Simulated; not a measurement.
Born–Oppenheimer molecular dynamics of C₂HFZn (5 atoms, charge 0, multiplicity 1). It starts from a relaxed structure.

Computed with an electronic-structure code, RKS PBE-D4/def2-SVP.

```yaml
ensemble: NVT, Langevin thermostat
time_step: 0.5 fs
steps_asked: 150
set_temperature: 50 K
friction: 0.001 /fs
seed: 915590
```

First frame:

```xyz
5
Properties=species:S:1:pos:R:3
C 1.010 0.880 0.897
C 0.242 0.211 0.207
Zn -0.920 -0.803 -0.822
F -2.018 -1.758 -1.785
H 1.686 1.470 1.504
```

(1) How far do the bonds stretch over the last three quarters of this one trajectory? (Pairs bonded in most of those frames.)

Answers

(1) 
```csv
bond,mean (Å),spread (Å),shortest,longest
C1–C2,1.230,0.004,1.22,1.24
C1–H5,1.084,0.003,1.08,1.09
C2–Zn3,1.854,0.005,1.85,1.86
Zn3–F4,1.744,0.002,1.74,1.75
```

Mean temperature of the second half: 29 K. The mean temperature of the second half is 42 % below the set value. A run of 0.075 ps of so small a system gives no equilibrium averages.

Time of the run: 4.1 min on 1 thread of Arm Neoverse V2, with other jobs on the host, peak memory 0.13 GiB.
